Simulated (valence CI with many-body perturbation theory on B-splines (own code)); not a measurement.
Results of a calculation; reference values are marked as such.
**Sensitivity of CI+MBPT for Ra56+**

Level of theory: configuration interaction combined with many-body perturbation theory (CI+MBPT): four valence electrons over a frozen Dirac-Fock core [Ar] 3d10, radial functions for each j: 6 s, 6 p, 5 d, 3 f, 1 g, with the one-electron correlation potential Σ1 (screened to all orders), the two-electron term Σ2, the three-electron term Σ3, Breit, model QED; selected single and double excitations, second order for the rest, scaled by the run's own slope (own B-spline code, finite nucleus).

No measured spectrum was set against this ion. As an estimate, large intervals hold to a few tenths of a per cent, small ones and those within an open d or f shell to about a per cent.

The reference run has the lowest level (4s^2 4p1/2^2) J=0 and an ionisation energy of 3684.45 eV. Its largest variational space holds 9560 state functions.

Levels are named by their leading jj configuration (3d3/2^4 stands for four electrons in 3d with j = 3/2), which in mixed levels can hold well under half, so a name can repeat and another be missing.

Changed runs:
A. box radius (bohr) 2.0107 → 1.97
B. correlating orbitals by l 3 3 3 2 1 → 4 4 0 0 0
C. lowest core n in screening and Σ2 1 → 3
D. scale of Σ1 1 → 2 (bad on purpose)

Excitation energies of the reference run in cm⁻¹, and shifts in cm⁻¹:

```
                 Level  Reference  A      B       C      D
(4s^2 4p1/2 4p3/2) J=1    1925890  0   -246     -17  +3373
(4s^2 4p1/2 4p3/2) J=2    1969940  0   +256    -7.7  +3375
(4s 4p1/2^2 4p3/2) J=2    3011900  0   -209     -18  +2008
(4s 4p1/2^2 4p3/2) J=1    3162350  0   +474    +109  +1975
(4s^2 4p1/2 4d3/2) J=2    3565410  0   +703     +43   +679
(4s^2 4p1/2 4d3/2) J=1    3762450  0  +2004    +235   +792
    (4s^2 4p3/2^2) J=2    3929860  0   +146     -26  +6741
    (4s^2 4p3/2^2) J=0    4025020  0   +811    -8.2  +6751
(4s^2 4p1/2 4d5/2) J=2    4073690  0   +974    +152  +2047
(4s^2 4p1/2 4d5/2) J=3    4083550  0  +1494    +120  +2044
(4s 4p1/2^2 4d3/2) J=1    4663940  0   +744     +57   -674
(4s 4p1/2^2 4d3/2) J=2    4704310  0  +1140     +67   -647
Ionisation energy (eV)    3684.45  0  -0.14  +0.021  +2.12
```

No effect on these energies: A.

Run times: 5 timed runs behind this took 30 to 42 s of wall time each (median 42 s), on one thread of Arm Neoverse N1. The hosts were shared, so the times are rough.
